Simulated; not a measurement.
Values are calculated unless marked as measured or tabulated.
Bh4+, 103 electrons, occupied as [Xe] 4f14 5d10 5f14 6s1.5 6p6 6d3 7p0.5 (fractional occupations, a model configuration). Code: a radial shooting solver on a logarithmic mesh with Libxc functionals. Model: Dirac Kohn-Sham, LDA (Slater exchange, Perdew-Wang correlation), spin-unpolarised, spherical densities, point nucleus; open shells fill j = l - 1/2 first.

Spin-orbit splittings of the eigenvalues, e(l+1/2) - e(l-1/2), with zeta = 2 splitting/(2l+1) and mean radii in bohr:

| shell | occ. | splitting (eV) | zeta (eV) | <r> j=l-1/2 | <r> j=l+1/2 |
|---|---|---|---|---|---|
| 2p | 6 | 8411 | 5608 | 0.03452 | 0.04707 |
| 3p | 6 | 2013 | 1342 | 0.1074 | 0.1298 |
| 3d | 10 | 362.1 | 144.8 | 0.1109 | 0.1171 |
| 4p | 6 | 563.1 | 375.4 | 0.2445 | 0.2862 |
| 4d | 10 | 94.78 | 37.91 | 0.2782 | 0.2896 |
| 4f | 14 | 27.33 | 7.808 | 0.2697 | 0.2750 |
| 5p | 6 | 155.7 | 103.8 | 0.5072 | 0.5919 |
| 5d | 10 | 22.45 | 8.980 | 0.6342 | 0.6611 |
| 5f | 14 | 4.144 | 1.184 | 0.8150 | 0.8358 |
| 6p | 6 | 29.08 | 19.39 | 1.132 | 1.363 |
| 6d | 3 | 2.507 | 1.003 | 1.746 | 1.831 |
| 7p | 0.5 | 5.365 | 3.577 | 2.626 | 3.039 |

Timing: the run behind this took 0.25 s of wall time on one thread (processor not recorded).
